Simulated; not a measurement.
Values are calculated unless marked as measured or tabulated.
Species: the radium ion Ra+. Configuration: [Rn] 6d0.5 7s0.5 (fractional occupations, a model configuration).

Level of theory: scalar-relativistic Kohn-Sham, PBE, spin-polarised, spherical densities, finite nucleus; open shells are filled with parallel spins first (spin-orbit coupling, left out, can overturn this in heavy ions); Fermi nuclear charge, rms radius 5.7211 fm (a radial shooting solver on a logarithmic mesh with Libxc functionals).

Energy parts (eV):
part                       energy
total                  -679270.34
kinetic                 784435.72
electron-nucleus      -1707215.05
Hartree                 255373.47
exchange-correlation    -11864.48

Orbitals (lengths in bohr, moments of r in powers of bohr; <r^-3> diverges for s and p1/2):
orbital	occ.	eigenvalue (eV)	<r^-3>
1s up	1	-104125.3	-
1s down	1	-104125.3	-
2s up	1	-19142.50	-
2s down	1	-19142.49	-
2p up	3	-16139.12	39410
2p down	3	-16139.11	39410
3s up	1	-4752.577	-
3s down	1	-4752.574	-
3p up	3	-3908.324	9394
3p down	3	-3908.321	9394
3d up	5	-3123.093	1084
3d down	5	-3123.088	1084
4s up	1	-1169.864	-
4s down	1	-1169.858	-
4p up	3	-893.4726	2407
4p down	3	-893.4668	2407
4d up	5	-597.5595	250.5
4d down	5	-597.5528	250.5
4f up	7	-277.7424	54.33
4f down	7	-277.7350	54.33
5s up	1	-247.3623	-
5s down	1	-247.3434	-
5p up	3	-164.8362	526.4
5p down	3	-164.8164	526.4
5d up	5	-74.3993	42.31
5d down	5	-74.3764	42.32
6s up	1	-40.1063	-
6s down	1	-39.9983	-
6p up	3	-21.8364	74.08
6p down	3	-21.5885	75.38
6d up	0.5	-6.0529	2.457
6d down	0	-5.4460	2.656
7s up	0.5	-7.6920	-
7s down	0	-6.9780	-

The highest occupied level is 6d up at -6.053 eV. The configuration is held as typed, so some empty levels lie below it. The density falls to 0.001 e/bohr^3 at r = 4.62 bohr. The electron density at the nucleus is 4.848e+06 e/bohr^3 (large components only).

Time and hardware: the calculation behind this needed 0.26 s of wall time on one thread (processor not recorded).
